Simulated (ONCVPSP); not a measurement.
**Which change was made? (Ta, ONCV)**

ONCVPSP 4.0.1 input, shortened (lines: element, Z, core and valence counts, functional; n l f; lmax; l rc ep ncon nbas qcut; lloc lpopt rc5 dvloc0; l nproj debl; icmod fcfact rcfact), PBE, scalar-relativistic:

```
  Ta 73.00    9    6        4      upf
    1    0    2.00
    2    0    2.00
    2    1    6.00
    3    0    2.00
    3    1    6.00
    3    2   10.00
    4    0    2.00
    4    1    6.00
    4    2   10.00
    4    3   14.00
    5    0    2.00
    5    1    6.00
    5    2    3.00
    6    0    1.00
    6    1    1.00
    3
    0    1.40    0.00    3    7    7.60
    1    2.45    0.00    4    7    5.30
    2    2.25    0.00    4    8    7.50
    3    0.70    0.00    5   10   26.90
    4    5    0.65    0.00
    0    3    0.40
    1    2    0.40
    2    2    3.70
    3    2    3.30
    3    5.00    1.70
```

Cutoffs, loose and tight: the cutoffs (Ha) at which the residual kinetic energy of the hardest occupied pseudo-wave falls to 1 and 0.1 mHa per electron. They do not see the model core or the augmentation charge, which bear on the density cutoff. Test errors are all-electron minus pseudo excitation energies from the reference, over the configurations 4f14 5s2 5p6 5d3 6s2 6p0; 4f14 5s2 5p6 5d3 6s1 6p0; 4f14 5s2 5p6 5d3 6s0 6p0; 4f13 5s2 5p6 5d4 6s1 6p0; variants that change the core or the reference have their own tests.

The base gives: outcome: generated; cutoff, loose: 296 Ha; cutoff, tight: 326 Ha; bound ghosts: s, p; GHOST(+) flags above zero: s, d; largest test error (meV): -261.

After one change the result is: outcome: generated, projector energies reset by the program; cutoff, loose: 297 Ha; cutoff, tight: 326 Ha; bound ghosts: s, p; GHOST(+) flags above zero: s, d; largest test error (meV): -140. Which change was it?
A. reference 4f13.5 5s2 5p6 5d3.5 6s2; wave 5p+6p: rc 2.45 bohr, ncon 4, nbas 7, qcut 5.3 1/bohr, 2 projectors becomes 5p: rc 2.45 bohr, ncon 4, nbas 7, qcut 5.3 1/bohr, 2 projectors, debl 0.4 Ha
B. s: rc 1.18
C. core [Kr] 4d10 4f14 5s2, valence charge 11; reference 5p6 5d3 6s1.5; waves now 6s: rc 1.15 bohr, ncon 4, nbas 9, qcut 4.9 1/bohr, 2 projectors, debl 1.4 Ha; 5p: rc 1.95 bohr, ncon 4, nbas 7, qcut 7.4 1/bohr, 1 projector; 5d: rc 2.25 bohr, ncon 4, nbas 9, qcut 7.7 1/bohr, 2 projectors, debl 3.4 Ha; local potential polynomial inside 1.15 bohr (lpopt 5, dvloc0 3 Ha)

A. The others give: s: rc 1.18 → outcome: failed: ERROR pspot: first pseudo wave function has node, program will stop | core [Kr] 4d10 4f14 5s2, valence charge 11; reference 5p6 5d3 6s1.5; waves now 6s: rc 1.15 bohr, ncon 4, nbas 9, qcut 4.9 1/bohr, 2 projectors, debl 1.4 Ha; 5p: rc 1.95 bohr, ncon 4, nbas 7, qcut 7.4 1/bohr, 1 projector; 5d: rc 2.25 bohr, ncon 4, nbas 9, qcut 7.7 1/bohr, 2 projectors, debl 3.4 Ha; local potential polynomial inside 1.15 bohr (lpopt 5, dvloc0 3 Ha) → outcome: failed: oncvpsp: lschvkbb ERROR 1 0 100.

Time and hardware: 4 timed runs behind this (2 unconverged or failed) lasted 0.38 to 11 s of wall time each, on one thread (processor not recorded).
